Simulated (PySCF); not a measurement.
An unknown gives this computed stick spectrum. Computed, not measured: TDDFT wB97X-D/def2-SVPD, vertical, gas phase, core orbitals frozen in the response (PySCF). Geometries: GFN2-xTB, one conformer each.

```
state  ν̃ (cm⁻¹)       f  main configurations (H = HOMO, L = LUMO)
   S1      34730  0.0069                  H→L (82%), H-1→L+1 (16%)
   S2      36330  0.0001                  H-1→L (74%), H→L+1 (24%)
   S3      52580  0.0001                  H→L+1 (74%), H-1→L (24%)
   S4      56960   0.089                  H-1→L+1 (76%), H→L (17%)
   S5      61070   0.099                               H→L+2 (84%)
   S6      63290   0.013                H-1→L+2 (75%), H→L+5 (12%)
   S7      65830  0.0041                  H-4→L (76%), H-3→L (15%)
   S8      68310  0.0066     H-2→L (49%), H-5→L (21%), H→L+3 (14%)
```

Triplets computed (Tamm–Dancoff): 3.76, 4.01, 5.96 eV.

Question: Which candidate is it? All have the formula C5H8O2.
A. `C(=O)(C(OC)=C)C`
B. `O1C[C@@H](O)C=CC1`
C. `CC(=O)CC(C)=O`

Answer: C. Its S1 lies at 4.31 eV; the nearest of the others has S1 at 4.02 eV. S1 is HOMO→LUMO (82%), HOMO-1→LUMO+1 (16%). Löwdin shares by element: HOMO oxygen 60%, carbon 20% or more (atoms not listed hold the other 20%); LUMO carbon 39% or more, oxygen 37% (atoms not listed hold the other 24%). At the same level the other candidates give, for their lowest levels:
- `C=C(OC)C(C)=O`: 4.02 eV (f 0.000); 5.26 eV (f 0.137); 7.04 eV (f 0.047); 7.62 eV (f 0.000); 7.67 eV (f 0.036); T1 3.40 eV; HOMO -9.01, LUMO 0.34 eV
- `O[C@H]1C=CCOC1`: 6.34 eV (f 0.021); 7.15 eV (f 0.008); 7.26 eV (f 0.238); 7.54 eV (f 0.054); 7.59 eV (f 0.011); T1 4.54 eV; HOMO -9.16, LUMO 1.80 eV

The values belong to the conformer `[CH3:1][C:2](=[O:3])[CH2:4][C:5]([CH3:6])=[O:7]`: C1–C2–C4–C5 89°, C2–C4–C5–C6 89°.

Cost: 3 timed runs behind this (TDDFT wB97X-D/def2-SVPD; inputs of 15 atoms) took 36 to 72 s of wall time each, on one thread (processor not recorded).
